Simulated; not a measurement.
Reaction (ligand exchange at a B–C bond): `C=C([SiH3])BN` + `OC[SiH2]F` → `NBOC[SiH2]F` + `C=C[SiH3]`

Gas-phase electronic energies from the program, PBE0-D4/def2-TZVP geometries. CCSD(T)/CBS adds triple-zeta CCSD(T) − MP2 to the extrapolated MP2 energy (def2 sets, frozen cores). Functionals use def2-TZVPP. B3LYP here is the variant with VWN-RPA as its local correlation; programs differ in this. Each species was taken in one conformer, which may not be the lowest.

(1) Is it downhill or uphill in electronic energy at CCSD(T)/CBS, and by how much? (Estimate.)

(2) What do these levels give: B3LYP-D4, ωB97M-V, MP2/def2-TZVPP, CCSD/def2-TZVPP, CCSD(T)/def2-TZVPP, MP2/def2-QZVPP? (Estimate.)

Largest T1 diagnostic among the species: 0.013.

Results:

(1) Computed: Downhill: ΔE = -23.6 kcal/mol.

(2) The program gave: B3LYP-D4 -23.9, ωB97M-V -23.8, MP2/def2-TZVPP -23.5, CCSD/def2-TZVPP -24.5, CCSD(T)/def2-TZVPP -23.8, MP2/def2-QZVPP -23.4 kcal/mol.

From PBE to PBE0 (25 % exact exchange), in def2-TZVPP and without D4, ΔE moves by −0.9 kcal/mol. The D4 term adds +1.0 kcal/mol with B3LYP and +0.5 kcal/mol with PBE0; it sums over pairs of atoms, weighted by their polarisabilities, and B3LYP, whose exchange is more repulsive, gets the larger term. In def2-TZVPP, CCSD(T) changes the Hartree–Fock value by +3.9 kcal/mol (the triples alone add +0.7 kcal/mol) and MP2 changes it by +4.2 kcal/mol.

Wall-clock times of runs on species here (9 to 13 atoms): PBE0-D4/def2-TZVPP single point (4 runs), 1.9 to 3.3 s each on 2 to 4 threads, plus one NVIDIA H100 GPU for one of the runs; PBE0-D4/def2-TZVP vibrational analysis (3 runs), 65 s to 3.3 min each on 2 to 4 threads. They ran on AMD EPYC 7R13 or Arm Neoverse V1 (where recorded). Some hosts and some GPUs were shared with other jobs. The program was a development build.
